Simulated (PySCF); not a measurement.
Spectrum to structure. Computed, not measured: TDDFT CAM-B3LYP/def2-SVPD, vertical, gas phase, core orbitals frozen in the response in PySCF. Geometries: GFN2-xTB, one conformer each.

| state | λ (nm) | f |
| --- | --- | --- |
| S1 | 215.0 | 0.0063 |
| S2 | 195.9 | 0.017 |
| S3 | 188.7 | 0.0044 |
| S4 | 174.7 | 0.0049 |
| S5 | 174.4 | 0.032 |
| S6 | 170.3 | 0.0069 |
| S7 | 167.8 | 0.035 |
| S8 | 166.7 | 0.012 |

Triplets computed (Tamm–Dancoff): 5.45, 6.13, 6.33 eV.

Problem. Which structure fits? All have the formula C2H10O2SSi2.
A. `CO[SiH2][Si@H](O)SC`
B. `CCO[SiH2]S[SiH2]O`
C. `OCCO[SiH2]S[SiH3]`
D. `CS[SiH2]OCO[SiH3]`
E. `S([SiH3])[SiH](OC)OC`

Solution. C. Its S1 lies at 5.77 eV; the nearest of the others has S1 at 5.35 eV. S1 is HOMO→LUMO+1 (69%), HOMO→LUMO (15%). Löwdin shares by element: HOMO sulfur 70%, silicon 19%; LUMO oxygen 27% or more, hydrogen 17% or more, carbon 12% or more, silicon 9% or more (atoms not listed hold the other 36%). At the same level the other candidates give, for their lowest levels:
- `CO[SiH](OC)S[SiH3]`: 197 nm (f 0.020); 185 nm (f 0.010); 180 nm (f 0.005); 171 nm (f 0.031); 168 nm (f 0.039); T1 5.95 eV; HOMO -8.68, LUMO 0.83 eV
- `CCO[SiH2]S[SiH2]O`: 197 nm (f 0.014); 186 nm (f 0.048); 182 nm (f 0.032); 177 nm (f 0.014); 168 nm (f 0.002); T1 6.05 eV; HOMO -8.70, LUMO 0.73 eV
- `CS[SiH2]OCO[SiH3]`: 232 nm (f 0.003); 193 nm (f 0.025); 183 nm (f 0.007); 177 nm (f 0.003); 176 nm (f 0.006); T1 5.06 eV; HOMO -8.25, LUMO 0.53 eV
- `CO[SiH2][Si@H](O)SC`: 260 nm (f 0.012); 217 nm (f 0.004); 200 nm (f 0.095); 195 nm (f 0.020); 187 nm (f 0.001); T1 4.47 eV; HOMO -7.88, LUMO 0.12 eV

Timing: 5 timed runs behind this (TDDFT CAM-B3LYP/def2-SVPD; inputs of 17 atoms) needed 2.4 to 2.8 min of wall time each (median 2.4 min), on one thread of Intel Xeon at 2.5 GHz. The hosts were shared, so the times are rough.
